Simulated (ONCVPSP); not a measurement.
**potassium: ONCV pseudisation with PBEsol, scalar-relativistic reference atom.**

* Element: K (Z = 19)
* Generator: ONCVPSP 4.0.1
* Type: optimised norm-conserving Vanderbilt (ONCV)
* Functional: PBEsol
* Relativity: scalar-relativistic
* Frozen core: [Ne]
* Valence charge: 9
* Reference configuration: 3s2 3p6 4s1
* Partial waves: 3s+4s: rc 2.00 bohr, ncon 4, nbas 8, qcut 4.9 1/bohr, 2 projectors; 3p: rc 1.50 bohr, ncon 3, nbas 6, qcut 4.7 1/bohr, 2 projectors, debl 0.7 Ha; d scattering state at 0.1 Ha: rc 1.85 bohr, ncon 4, nbas 7, qcut 4.4 1/bohr, 2 projectors, debl 2.3 Ha
* Local potential: polynomial inside 1.45 bohr (lpopt 5, dvloc0 0 Ha)
* Core correction: Teter function, fcfact 5.5, rcfact 1.45

All-electron outer shells of the reference configuration (PBEsol, scalar-relativistic, ld1.x):

```json
{"shell": "2p", "level (eV)": "-279.90", "outermost node (bohr)": "–", "outermost maximum (bohr)": "0.26"}
{"shell": "3s", "level (eV)": "-35.27", "outermost node (bohr)": "0.48", "outermost maximum (bohr)": "1.08"}
{"shell": "3p", "level (eV)": "-18.80", "outermost node (bohr)": "0.45", "outermost maximum (bohr)": "1.15"}
{"shell": "4s", "level (eV)": "-2.30", "outermost node (bohr)": "1.59", "outermost maximum (bohr)": "4.23"}
```

Does the generator finish with these settings?

Yes, a potential is produced and its reference levels are reproduced.

Estimate the cutoffs (Ha) at which the residual kinetic energy of the hardest occupied pseudo-wave falls to 1 and 0.1 mHa per electron.

11 Ha and 23 Ha. The cutoffs count occupied waves only; projector 2 of the d channel, the hardest unoccupied one, needs 52 Ha at the loose tolerance.

What does a ghost test show?

No bound ghost flagged; no localised positive-energy state flagged.

Which valence shell sets the plane-wave cutoff?

3p: 11 Ha for 1 mHa per electron, against 8 Ha for 3s.

Tests: 3s2 3p6 4s0; 3s2 3p6 4s0.5; 3s2 3p6 4s0 4p1; 3s1 3p6 4s1. Which has the largest error in its energy relative to the reference configuration, and how large is it?

3s1 3p6 4s1, with -161 meV (all-electron minus pseudo) on +41.90 eV.

Timing: the ONCVPSP run behind this took 4.3 s of wall time on one thread (processor not recorded).
